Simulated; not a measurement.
Gas-phase electronic energies from the program, PBE0-D4/def2-TZVP geometries. CCSD(T)/CBS adds triple-zeta CCSD(T) − MP2 to the extrapolated MP2 energy (def2 sets, frozen cores). This one scheme is used for every species. DFT in def2-TZVPP. One conformer a species, not always the lowest.

`N[SiH2]C(F)S` + NH₃ → `NC(F)S` + `N[SiH3]`  (substitution at a C–Si bond)

CCSD(T)/CBS gives +44.8 kJ/mol.

(1) Another level gave +40.2 kJ/mol. Which?
A. CAM-B3LYP/def2-TZVPP
B. revPBE/def2-TZVPP
C. HF/def2-TZVPP
D. r2SCAN-D4/def2-TZVPP

Largest T1 diagnostic among the species: 0.012.

## Answers

(1) D. r2SCAN-D4 40.2, revPBE 35.9, CAM-B3LYP 31.4, HF/def2-TZVPP 19.2 kJ/mol.

In def2-TZVPP, CCSD(T) changes the Hartree–Fock value by +20.1 kJ/mol (the triples alone add +2.4 kJ/mol) and MP2 changes it by +23.5 kJ/mol. Leaving LDA and LC-ωPBE aside and taking each functional with its dispersion term where it has one, the values, not all of them listed here, spread over 6.7 kJ/mol, from B2PLYP to BLYP-D4.

CCSD(T)/CBS has its own doubt, a few kJ/mol and more with outer-core shells, so smaller differences from it don't rank the levels.

Wall-clock times of runs on species here (4 to 11 atoms): BLYP-D4/def2-TZVPP single point (4 runs), 0.46 to 2 s each; PBE0-D4/def2-TZVP vibrational analysis (4 runs), 7.5 to 88 s each. They ran on 2 to 4 threads of various AMD EPYC, Arm Neoverse and Intel Xeon processors. The hosts were shared, so the times are rough. The program was a development build.
